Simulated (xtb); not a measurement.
xtb input:

```bash
xtb mol.xyz --gfn 2 --sp --chrg 0 --uhf 0
```
mol.xyz:
```
2

Cs    -0.00000000    -0.00000000    -0.69879313
Cl     0.00000000     0.00000000     2.26080130
```

**Question.** Predict the final energy.

**Answer.** -4.79704 Eh (GFN2-xTB).
